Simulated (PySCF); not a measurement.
# Polarisability and C₆ of Am²⁺ (americium, charge +2)

[Rn] 5f7, high-spin 8S determinant. Computed with PySCF 2.14 in ANO-RCC-VTZP, with the spin-free X2C one-electron Hamiltonian (Gaussian nucleus). Coupled (time-dependent) response in atomic units; α is the mean over directions. The basis has no added diffuse functions, which lowers α and C₆.

```
method  mean α (bohr³)  C₆ (like pair)  S(−4)
   UHF           12.74           85.91  202.0
```

S(−4) is the Cauchy moment in α(ω) = α(0) + S(−4) ω² + …

α(iu) at UHF:

```tsv
u (hartree)	α(iu) (bohr³)
0	12.74
0.0500	12.28
0.100	11.31
0.200	9.628
0.300	8.620
0.500	7.352
0.750	6.147
1.00	5.156
1.50	3.706
2.00	2.763
3.00	1.693
5.00	0.8231
```

For an ion, C₆ is the dispersion term alone; charge-induced terms of lower order in 1/R come first.

Spin-orbit coupling, which splits the p, d and f shells strongly at this Z, is absent.
